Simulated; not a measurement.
Numerical settings for the radon ion Rn36+, [Kr] 4d10 4f4. All-electron calculation, Dirac Kohn-Sham, PBE, spin-unpolarised, spherical densities, point nucleus; open shells fill j = l - 1/2 first. Program: a radial shooting solver on a logarithmic mesh with Libxc functionals. The defaults (mesh step 0.008 in ln r, mesh end at 40 bohr or more with all orbitals vanishing there, Anderson mixing 0.5 over 9 steps, residual threshold near 1e-9 with the energy settled to 1e-9 hartree or 1e-11 of itself, here a cap of 98 iterations) give E = -22904.587 hartree and 4f5/2 at -1475.3 eV in 14 iterations. Run on one thread of a shared host, so times are rough (Intel(R) Xeon(R) 6975P-C): 0.1 s of CPU time, 0.1 s wall, 14 iterations on 2476 mesh points. Changes against that run (0 stands for a change within the tolerance of the run):

setting,iterations,converged,E (mhartree),e(4f5/2) (meV),CPU (s)
mesh step in ln r 0.12,4,no,diverged,-,0.01
mesh step in ln r 0.2,2,no,diverged,-,0.01
mesh step in ln r 0.05,14,yes,+0.326,-0.0913,0.02
mesh end (bohr) 1,14,yes,+263,+1.66e+03,0.09
mesh end (bohr) 3,14,yes,0,0,0.1
residual threshold 1e-05,9,yes,0,+0.393,0.08
residual threshold 1e-13,19,yes,0,0,0.11
mixing 1,9,yes,0,0,0.07
"linear mixing, mixing 1",23,yes,0,0,0.15
"linear mixing, mixing 0.8",15,yes,0,0,0.1
mixing history 2,18,yes,0,0,0.11
iteration cap 2,2,no,+8.34e+04,-7.12e+05,0.02

Settings that end as converged yet miss the energy by more than 1 mhartree: mesh end (bohr) 1 (+0.263 hartree). A mesh that ends early acts as a hard wall.
